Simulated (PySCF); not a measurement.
C2H5ClO2Si, SMILES O[SiH](O)C(Cl)=C.

Geometry: PBE0-D3(BJ)/def2-SVP. The structure was generated by enumeration, and PubChem lists no compound with its InChIKey, so it may never have been made. The values are those of a single conformer.

Two levels are set side by side: PBE/def2-TZVP (PySCF) and r2SCAN/def2-TZVP (PySCF). Same geometry, gas phase. Differences are taken from unrounded values.

```csv
quantity,r2SCAN,PBE,PBE minus r2SCAN
orbital gap (eV),5.12,4.70,-0.41
highest occupied level (eV),-6.67,-6.43,0.24
lowest empty level (eV),-1.55,-1.73,-0.18
dipole moment (D),1.15,1.10,-0.05
mean polarisability (bohr³),66.6,68.5,1.9
```

Rough cost on one machine, each run with all the roots and properties that it gave: r2SCAN against PBE about 4 times.
